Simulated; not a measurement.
Cost and result for the atomization energy of CH5F2NOSi, SMILES `N[SiH](F)OCF` (11 atoms, 10 bonds).

```xyz
11

N    -1.658    1.278    0.486
Si   -0.066    0.844    0.159
F     0.881    0.720    1.443
O    -0.130   -0.669   -0.480
C     0.909   -1.567   -0.510
F     1.872   -1.149   -1.399
H    -2.336    0.639    0.866
H    -1.948    2.238    0.545
H     0.558    1.856   -0.709
H     0.525   -2.526   -0.867
H     1.394   -1.664    0.466
```

The species carries charge 0 and has multiplicity 1. The structure was optimised at the PBE0-D4/def2-TZVP level. It is one conformer, not always the lowest. Program: an electronic-structure code. All runs use 4 threads of an Arm Neoverse V2 on a shared host. Times are those of one run each, without the atoms' runs, and a repeat can differ threefold. Electronic energies, without spin–orbit coupling; frozen cores. CCSD(T)/CBS adds CCSD(T) − MP2 in def2-TZVPP to the MP2 limit, and its time is that of the two runs behind it. T1 = 0.011. B3LYP takes the VWN-RPA correlation (the form of Gaussian; ORCA's B3LYP/G).

CCSD(T)/CBS is a level of theory with its own doubt, some kJ/mol a heavy atom from the limit and from the frozen cores, so smaller differences don't rank the functionals.

```csv
level,functions,wall time
PBE-D4/def2-TZVPP (with forces),267,2.6 s
PBE0-D4/def2-TZVPP,267,3.3 s
B3LYP-D4/def2-TZVPP (with forces),267,4.9 s
r2SCAN-D4/def2-TZVPP (with forces),267,5.5 s
B2PLYP/def2-TZVPP,267,6 s
ωB97X-V/def2-TZVPP,267,8 s
ωB97M-V/def2-TZVPP (with forces),267,12 s
MP2/def2-QZVPP,505,25 s
CCSD(T)/def2-TZVPP,267,5.3 min
CCSD(T)/CBS(def2),–,5.7 min
```

Question: What atomization energy does each give, and how far from CCSD(T)/CBS? (Estimate.)

Answer: the program gave:
```csv
level,atomization (kcal/mol),difference from CCSD(T)/CBS,per bond
PBE-D4/def2-TZVPP (with forces),1042.5,15.5,1.6
PBE0-D4/def2-TZVPP,1016.7,-10.3,-1.0
B3LYP-D4/def2-TZVPP (with forces),1021.4,-5.6,-0.6
r2SCAN-D4/def2-TZVPP (with forces),1022.8,-4.2,-0.4
B2PLYP/def2-TZVPP,1013.3,-13.7,-1.4
ωB97X-V/def2-TZVPP,1027.8,0.8,0.1
ωB97M-V/def2-TZVPP (with forces),1027.7,0.7,0.1
MP2/def2-QZVPP,1041.5,14.5,1.5
CCSD(T)/def2-TZVPP,994.8,-32.2,-3.2
CCSD(T)/CBS(def2),1027.0,0.0,0.0
```

In def2-TZVPP, CCSD(T) changes the Hartree–Fock value by +270.7 kcal/mol (the triples alone add +15.8 kcal/mol) and MP2 changes it by +297.9 kcal/mol; breaking electron pairs costs correlation energy, which Hartree–Fock lacks. From PBE to PBE0 (25 % exact exchange), in def2-TZVPP and without D4, the atomization energy moves by −25.1 kcal/mol: exact exchange takes away binding that semilocal exchange gives to molecules. The D4 term adds +7.9 kcal/mol with B3LYP and +4.1 kcal/mol with PBE0; it sums over pairs of atoms, weighted by their polarisabilities, and B3LYP, whose exchange is more repulsive, gets the larger term.
